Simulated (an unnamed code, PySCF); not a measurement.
Energy difference R1 → P1, each structure at its B3LYP-D3(BJ)/def2-TZVP stationary point, reached from a drawn start; harmonic modes at that level show minima.
R1, CH3O (SMILES C[O]) (charge 0, multiplicity 2):
```
atom    x (Å)    y (Å)    z (Å)
----  -------  -------  -------
C     -0.0385  -0.0395   0.0000
O     -0.0290   1.3230   0.0000
H      1.0283  -0.3400   0.0000
H     -0.4804  -0.4718   0.9088
H     -0.4804  -0.4718  -0.9088
```
P1, CH3O (SMILES [CH2]O) (charge 0, multiplicity 2):
```json
[
 {"atom": "C", "x (Å)": "-0.4499", "y (Å)": "0.0165", "z (Å)": "0.0771"},
 {"atom": "O", "x (Å)": "0.7933", "y (Å)": "-0.5441", "z (Å)": "0.0324"},
 {"atom": "H", "x (Å)": "-1.2484", "y (Å)": "-0.6826", "z (Å)": "-0.1149"},
 {"atom": "H", "x (Å)": "-0.5591", "y (Å)": "1.0720", "z (Å)": "-0.1360"},
 {"atom": "H", "x (Å)": "1.4643", "y (Å)": "0.1383", "z (Å)": "0.1413"}
]
```

P less R. No zero-point or thermal terms; open shells are unrestricted.

Frozen-core correlation throughout.

Run with the unnamed code (Gaussian basis) for Hartree–Fock, density functionals and correlated methods; PySCF for the D3/D4 terms. Each number belongs to the level named beside it.

Give the reaction energy at the level PBE0-D4/def2-TZVPPD.

-32 kJ/mol

Estimate the reaction energy that MP2/aug-cc-pVDZ returns for this input.

-55 kJ/mol

What reaction energy does MP2/aug-cc-pVQZ give?

-62 kJ/mol

The unnamed code is a program for electronic structure.
